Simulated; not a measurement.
A barrier at the coupled-cluster level

Start structure (CH5AlBrF, closed shell), relaxed at PBE0-D4/def2-TZVP:

```
9
angstrom
Al -0.5600 0.6168 0.1423
Br 0.1753 2.7464 0.0223
C 0.5017 -0.7873 0.9305
F -2.1412 0.3700 -0.2569
H 0.2359 0.3556 -2.0529
H -0.3647 -0.0988 -2.0863
H 1.5509 -0.7009 0.6376
H 0.4651 -0.7263 2.0223
H 0.1371 -1.7756 0.6409
```

The step: CH₃AlBrF ([CH3][Al]([F])[Br]) + H₂ → CH₄AlF ([CH3][AlH][F]) + HBr (still joined by a long Al–Br bond); bonds formed: Al1–H6, Br2–H5; bonds broken: H5–H6; bonds weakened to dative contacts: Al1–Br2. Program: an electronic-structure code. Basis: def2-TZVPP and def2-QZVPP. Cores are frozen in the correlated methods. Filled d shells of the heavier atoms are correlated. The def2 sets are not built for correlating such inner shells, so the correlated values are less sure here. Extrapolation: Hartree–Fock as exp(−7.88 √X), correlation as X^−2.97. Energies below are by CCSD(T) at an estimated basis limit (MP2 extrapolated from triple and quadruple zeta, plus CCSD(T) − MP2 in triple zeta).

(1) What are the electronic barrier and the energy of the step, from the start structure to the end structure? (Judge from chemistry; the value comes from the calculation.)

T1 diagnostic: at most 0.010.

Answers

(1) By the calculation: Barrier 36.52 kcal/mol; step energy 30.84 kcal/mol (uphill); reverse barrier, their difference, 5.68 kcal/mol. Barrier and step energy count from the start structure, the reverse barrier from the end structure.

The saddle point: One imaginary mode of 283i cm⁻¹.
```tsv
pair	start (Å)	saddle (Å)	end (Å)
Al1–H6	2.35	1.63	1.58
Br2–H5	3.17	1.50	1.43
Al1–Br2	2.26	2.75	2.83
H5–H6	0.75	1.51	3.73
```

Zero-point energy (harmonic, PBE0-D4): ZPE is 32.92 kcal/mol at the start and 32.56 kcal/mol at the saddle, so the barrier goes from 36.52 to 36.16 kcal/mol.

Labels in which every atom is bracketed show which atoms are joined, not bond orders.

For scale, one of the runs: CCSD(T)/def2-TZVPP, 222 basis functions, launched by `dft run in.yaml --threads 4 --pin off --events-out ev --progress --plain --max-ram 9574MiB`. The run took 41 s on 4 CPU threads of an AMD EPYC 9R45 (shared host), with 3.5 GiB of host memory at its peak.
